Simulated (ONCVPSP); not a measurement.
## Building the ONCV potential for einsteinium (LDA (Perdew-Wang 92), scalar-relativistic).

| Quantity | Value |
| --- | --- |
| Element | Es (Z = 99) |
| Generator | ONCVPSP 4.0.1 |
| Type | optimised norm-conserving Vanderbilt (ONCV) |
| Functional | LDA (Perdew-Wang 92) |
| Relativity | scalar-relativistic |
| Frozen core | [Rn] |
| Valence charge | 13 |
| Reference configuration | 5f11 7s2 |
| Partial waves | 7s: rc 3.40 bohr, ncon 4, nbas 9, qcut 1.7 1/bohr, 2 projectors, debl 2.3 Ha; p scattering state at 0.38 Ha: rc 3.65 bohr, ncon 4, nbas 8, qcut 1.8 1/bohr, 2 projectors, debl 3.2 Ha; d scattering state at 0.12 Ha: rc 3.60 bohr, ncon 4, nbas 9, qcut 2.4 1/bohr, 2 projectors, debl 4 Ha; 5f: rc 0.95 bohr, ncon 4, nbas 7, qcut 10.8 1/bohr, 2 projectors, debl 1 Ha |
| Local potential | polynomial inside 0.65 bohr (lpopt 5, dvloc0 0 Ha) |
| Core correction | none |

In the p channel the program set the typed energies aside and used 0.050, 3.250 Ha. In the d channel the program set the typed energies aside and used -0.030, 3.970 Ha.

All-electron outer shells of the reference configuration (LDA (PZ), scalar-relativistic, ld1.x):

```
shell  level (eV)  outermost node (bohr)  outermost maximum (bohr)
   5f       -4.69                   0.38                      0.84
   7s       -4.22                   1.53                      3.21
```

What the tests gave:

- Cutoffs needed: 200 Ha and 231 Ha (the cutoffs (Ha) at which the residual kinetic energy of the hardest occupied pseudo-wave falls to 1 and 0.1 mHa per electron)
- Ghost test: ghosts flagged at negative energy: s at -1168.9 eV, s at -272.1 eV, p at -826.7 eV, p at -113.3 eV, d at -355.1 eV and 1 more; GHOST(+) flagged for s at 38.3 eV, p at 94.6 eV, d at 116.0 eV, d at 225.9 eV; a true bound ghost makes a file unfit for plane-wave use
- Largest excitation error: -484 meV (all-electron minus pseudo) for 5f10 7s0, out of 4 test configurations

Generation and tests took about 9.2 s on one core of a shared server CPU.
